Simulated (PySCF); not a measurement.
CuF, SMILES [F][Cu], multiplicity 1. Atoms are numbered in the order given.

```xyz
2

Cu     0.0000     0.0000    -0.4179
F      0.0000     0.0000     1.3466
```
Charge 0, spin multiplicity 1.

Coordinates come from a PBE0-D3(BJ)/def2-TZVPD optimisation. The multiplicity is an assumed one; other spin states were not compared.

Computed with PySCF with B3LYP/def2-TZVPD.

Mulliken values depend strongly on the basis, most of all with diffuse functions as here. ESP charges are fitted to the potential on shells at 1.4 to 2.0 van der Waals radii. Atomic charges (e):

```tsv
atom	Mulliken	IAO	meta-Löwdin	ESP fit
Cu1	0.75	0.73	___	0.61
F2	-0.75	-0.73	___	-0.61
```

Problem. What belongs in the gaps? (Estimate from the structure and the level; the computed values follow.)

Solution. 
- Cu1, meta-Löwdin: 0.72
- F2, meta-Löwdin: -0.72
